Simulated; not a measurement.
All-electron atom: Am69+ in [Ar] 3d8.

Calculated with a radial shooting solver on a logarithmic mesh with Libxc functionals: scalar-relativistic Kohn-Sham, r2SCAN, spin-polarised, spherical densities, finite nucleus; open shells are filled with parallel spins first (spin-orbit coupling, left out, can overturn this in heavy ions); meta-GGA in the generalised Kohn-Sham scheme; Fermi nuclear charge, rms radius 5.9048 fm.

Energy parts (hartree):
part                       energy
total                 -25643.0043
kinetic                31298.5448
electron-nucleus      -60019.7885
Hartree                 3391.6144
exchange-correlation    -313.3750

Orbitals (lengths in bohr, moments of r in powers of bohr; r(max) is where P^2 peaks; r(90%) holds 90 % of the orbital's charge):
orbital  occ.  eigenvalue (hartree)  <1/r>  r(90%)    r(max)
1s up       1             -4793.970  130.0  0.0242  0.007660
1s down     1             -4793.969  130.0  0.0242  0.007660
2s up       1             -1051.306  30.79  0.0851   0.04587
2s down     1             -1050.741  30.81  0.0851   0.04586
2p up       3             -895.4975  25.26  0.0836   0.03952
2p down     3             -895.0132  25.27  0.0835   0.03950
3s up       1             -387.6014  11.66   0.201    0.1282
3s down     1             -386.9572  11.65   0.201    0.1283
3p up       3             -343.6509  10.13   0.209    0.1310
3p down     3             -343.0212  10.11   0.209    0.1310
3d up       5             -310.0821  9.354   0.194    0.1064
3d down     3             -309.2614  9.346   0.195    0.1065

The highest occupied level is 3d down at -8415.4 eV. The density falls to 0.001 e/bohr^3 at r = 0.48 bohr. Summed over all electrons, <r^2> = 0.3562 bohr^2, which gives a Langevin (diamagnetic) susceptibility term of -0.282 x 10^-6 cm^3/mol. Spin moment in Bohr magnetons: 2. The electron density at the nucleus is 8.679e+06 e/bohr^3 (large components only). For comparison, the ionisation energy in NIST's Atomic Spectra Database is 8390 eV (theoretical). In exact Kohn-Sham theory the highest level is minus the ionisation energy; the functional's error, spin-orbit coupling or QED terms that a run lacks, the filling of open shells and the uncertainty of a tabulated value can all part the two.

The calculation behind this took 0.2 s on one thread (processor not recorded).
